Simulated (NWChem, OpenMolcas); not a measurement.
# How basis sets differ on CH2BCl2F (SMILES FB(Cl)CCl)

CH2BCl2F has 7 atoms, charge 0, and is taken as a singlet. As SMILES, `FB(Cl)CCl`. The shape is that of a PBE0-D4/def2-TZVP optimisation. This is one conformer, not always the lowest.

```xyz
7

F     1.4494   -0.7682    1.0187
B     0.3549   -0.7469    0.2901
Cl   -0.2485   -2.2637   -0.3335
C    -0.3567    0.6161   -0.0212
Cl    0.4847    1.2038   -1.4934
H    -0.2096    1.3643    0.7569
H    -1.4130    0.5266   -0.2633
```

Each level gives the dipole moment (D). The values are calculated.

```
                          level          kind     program  value (D)  CPU time
              HF/ANO-R0 (sfX2C)  Hartree–Fock  OpenMolcas       1.06         –
           HF/ANO-RCC-MB (DKH2)  Hartree–Fock  OpenMolcas       2.15         –
                      HF/STO-3G  Hartree–Fock      NWChem       2.46       3 s
                       HF/3-21G  Hartree–Fock      NWChem       2.54     3.4 s
HF/6-31G* (spherical functions)  Hartree–Fock  OpenMolcas       2.18         –
```

The values span 1.06 to 2.54 D. Magnitudes only. Sets without polarisation functions give poor dipoles. CPU times are rough (shared hosts, several kinds of processor).

Wall time of the runs with 7 atoms in the input: NWChem (2 runs), 3.3 to 3.6 s each. They ran on one thread of various Arm Neoverse and Intel Xeon processors. The machines were shared, so the times are rough.
